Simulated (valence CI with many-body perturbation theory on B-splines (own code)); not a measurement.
**Lv XXXV: electric-dipole lines**

Computed by configuration interaction combined with many-body perturbation theory (CI+MBPT): four valence electrons over a frozen Dirac-Fock core [Xe] 4f14 5d10, radial functions for each j: 7 s, 7 p, 7 d, 7 f, 4 g, 2 h, with the one-electron correlation potential Σ1 (screened to all orders), the two-electron term Σ2, the three-electron term Σ3, Breit, model QED; selected single and double excitations, second order for the rest, scaled by the run's own slope (own B-spline code, finite nucleus).

No measured spectrum was set against this ion. As an estimate, large intervals hold to a few tenths of a per cent, small ones and those within an open d or f shell to about a per cent. The start configuration was taken from a lighter ion of the sequence.

Lines 1 to 50 of 563 in falling wavelength, among levels below 60.717 eV, chosen from the strongest by gf and those to the six lowest levels. Wavelengths and rates use the calculated energies. Electric multipoles are in the length gauge, E1 and E2 with the static RPA response of the core. Weak lines are less certain than strong ones. Lines between different terms over intervals too small for the method are left out, as are lines whose strength nearly cancels. The highest levels of a list are the least certain. Branching is blank where the lifetime is uncertain.

Levels are named by their leading jj configuration (3d3/2^4 stands for four electrons in 3d with j = 3/2), which in mixed levels can hold well under half, so a name can repeat and another be missing. Letters in brackets count levels of one name in rising energy.

```
λ vac (Å)                       Upper                       Lower   A (s⁻¹)  log gf  Branch %
     2684               (5f7/2^4) J=6  (5f5/2 5f7/2^2 6s) J=7 [c]  1.71e+03   -4.62       2.0
     2148  (5f5/2^2 5f7/2 6s) J=7 [b]   (5f5/2^2 5f7/2^2) J=8 [c]  3.25e+03   -4.47       0.9
     2144     (5f5/2 5f7/2^3) J=7 [c]  (5f5/2^2 5f7/2 6s) J=7 [b]  2.47e+03   -4.59          
     2114     (5f5/2 5f7/2^3) J=6 [d]  (5f5/2 5f7/2^2 6s) J=7 [a]  2.62e+03   -4.64       2.6
     1936     (5f5/2 5f7/2^3) J=6 [c]  (5f5/2^2 5f7/2 6s) J=7 [a]  3.01e+03   -4.66      13.5
     1919     (5f5/2 5f7/2^3) J=7 [c]      (5f5/2^2 5f7/2 6s) J=8  8.49e+03   -4.15          
     1777            (5f5/2^3 6s) J=4     (5f5/2^3 5f7/2) J=4 [a]  4.84e+02   -5.69       1.5
     1618               (5f7/2^4) J=6  (5f5/2 5f7/2^2 6s) J=6 [b]  4.65e+03   -4.63       5.3
     1523  (5f5/2 5f7/2^2 6s) J=8 [b]     (5f5/2 5f7/2^3) J=8 [b]  9.32e+03   -4.26       0.8
     1504  (5f5/2^2 5f7/2 6s) J=2 [d]   (5f5/2^2 5f7/2^2) J=3 [c]  1.53e+04   -4.59       0.7
     1496  (5f5/2 5f7/2^2 6s) J=4 [e]     (5f5/2 5f7/2^3) J=5 [d]  1.32e+04   -4.40       0.6
     1429            (5f5/2^3 6s) J=5     (5f5/2^3 5f7/2) J=4 [a]  2.86e+02   -6.02       3.3
     1409      (5f5/2 5f7/2 6s^2) J=5  (5f5/2 5f7/2^2 6s) J=6 [c]  1.47e+04   -4.32       2.1
     1402  (5f5/2^2 5f7/2 6s) J=3 [d]   (5f5/2^2 5f7/2^2) J=4 [d]  1.54e+04   -4.50       1.0
     1367  (5f5/2 5f7/2^2 6s) J=5 [d]     (5f5/2 5f7/2^3) J=6 [b]  1.23e+04   -4.42       0.9
     1320            (5f7/2^3 6s) J=2     (5f5/2 5f7/2^3) J=1 [c]  2.78e+04   -4.44       1.5
     1319   (5f5/2^2 5f7/2^2) J=1 [b]        (5f5/2^3 6s) J=2 [a]  4.15e+04   -4.49      61.3
     1303  (5f5/2 5f7/2^2 6s) J=2 [a]   (5f5/2^2 5f7/2^2) J=2 [f]  2.40e+04   -4.52       4.4
     1295  (5f5/2^2 5f7/2 6s) J=4 [d]   (5f5/2^2 5f7/2^2) J=5 [d]  2.34e+04   -4.28       1.7
     1286  (5f5/2 5f7/2^2 6s) J=3 [e]     (5f5/2 5f7/2^3) J=3 [d]  1.86e+04   -4.49       0.6
     1280     (5f5/2 5f7/2^3) J=4 [d]  (5f5/2^2 5f7/2 6s) J=5 [b]  1.33e+04   -4.53      25.1
     1275            (5f7/2^3 6s) J=6     (5f5/2 5f7/2^3) J=6 [d]  1.77e+04   -4.25       1.3
     1261  (5f5/2 5f7/2^2 6s) J=2 [e]     (5f5/2 5f7/2^3) J=3 [e]  1.90e+04   -4.64       0.8
     1253            (5f7/2^3 6s) J=2           (5f7/2^4) J=2 [a]  7.95e+04   -4.03       4.2
     1251  (5f5/2^2 5f7/2 6s) J=5 [a]     (5f5/2^3 5f7/2) J=6 [b]  2.22e+04   -4.24      31.5
     1244  (5f5/2 5f7/2^2 6s) J=3 [e]     (5f5/2 5f7/2^3) J=2 [c]  1.45e+04   -4.63       0.5
     1226  (5f5/2 5f7/2^2 6s) J=7 [c]   (5f5/2^2 5f7/2^2) J=6 [f]  3.22e+04   -3.96       3.9
     1209  (5f5/2 5f7/2^2 6s) J=3 [b]     (5f5/2 5f7/2^3) J=3 [a]  2.24e+04   -4.46       1.6
     1203            (5f5/2^3 6s) J=5     (5f5/2^3 5f7/2) J=5 [a]  1.03e+03   -5.61      11.9
     1197  (5f5/2^2 5f7/2 6s) J=7 [b]   (5f5/2^2 5f7/2^2) J=8 [b]  1.21e+04   -4.41       3.2
     1191            (5f7/2^3 6s) J=1           (5f7/2^4) J=2 [a]  4.05e+04   -4.59       2.4
     1178            (5f5/2^3 6s) J=1     (5f5/2^3 5f7/2) J=1 [a]  1.52e+03   -6.02       0.2
     1168  (5f5/2 5f7/2^2 6s) J=2 [d]     (5f5/2 5f7/2^3) J=3 [b]  3.72e+04   -4.42       1.3
     1159  (5f5/2 5f7/2^2 6s) J=4 [d]     (5f5/2 5f7/2^3) J=5 [b]  1.95e+04   -4.45       1.1
     1153  (5f5/2 5f7/2^2 6s) J=1 [a]   (5f5/2^2 5f7/2^2) J=2 [f]  5.06e+04   -4.52       9.5
     1151  (5f5/2 5f7/2^2 6s) J=6 [d]     (5f5/2 5f7/2^3) J=7 [b]  1.49e+04   -4.41       1.4
     1148  (5f5/2 5f7/2^2 6s) J=4 [b]   (5f5/2^2 5f7/2^2) J=4 [g]  1.25e+04   -4.65       0.7
     1147     (5f5/2 5f7/2^3) J=5 [d]  (5f5/2^2 5f7/2 6s) J=5 [b]  1.45e+04   -4.50      16.2
     1139  (5f5/2 5f7/2^2 6s) J=5 [d]   (5f5/2^2 5f7/2^2) J=6 [f]  2.61e+04   -4.25       1.9
     1132      (5f5/2 5f7/2 6s^2) J=6  (5f5/2 5f7/2^2 6s) J=6 [d]  1.64e+04   -4.39       1.4
     1132            (5f7/2^3 6s) J=4     (5f5/2 5f7/2^3) J=4 [e]  2.72e+04   -4.33       1.2
     1129  (5f5/2 5f7/2^2 6s) J=7 [a]   (5f5/2^2 5f7/2^2) J=7 [c]  1.17e+04   -4.47       7.2
     1119  (5f5/2 5f7/2^2 6s) J=4 [c]     (5f5/2 5f7/2^3) J=4 [a]  2.43e+04   -4.39       1.7
     1111   (5f5/2^2 5f7/2^2) J=5 [e]            (5f5/2^3 6s) J=5  1.22e+04   -4.60      39.7
     1106  (5f5/2 5f7/2^2 6s) J=6 [d]   (5f5/2^2 5f7/2^2) J=6 [f]  1.40e+04   -4.48       1.3
     1105  (5f5/2^2 5f7/2 6s) J=3 [a]     (5f5/2^3 5f7/2) J=2 [c]  2.09e+04   -4.57       4.5
     1104        (5f5/2^3 6s) J=2 [a]     (5f5/2^3 5f7/2) J=1 [a]  4.19e+03   -5.42       0.7
     1087  (5f5/2^2 5f7/2 6s) J=5 [b]     (5f5/2^3 5f7/2) J=5 [c]  1.28e+04   -4.60       6.0
     1080      (5f5/2 5f7/2 6s^2) J=4  (5f5/2 5f7/2^2 6s) J=5 [b]  2.06e+04   -4.49       1.2
     1077        (5f7/2^3 6s) J=5 [b]     (5f5/2 5f7/2^3) J=6 [d]  1.13e+05   -3.67       4.1
```

The calculation behind this took 3.5 min (wall time) on one thread of Intel Xeon at 2.3 GHz. The host was shared, so the time is rough.
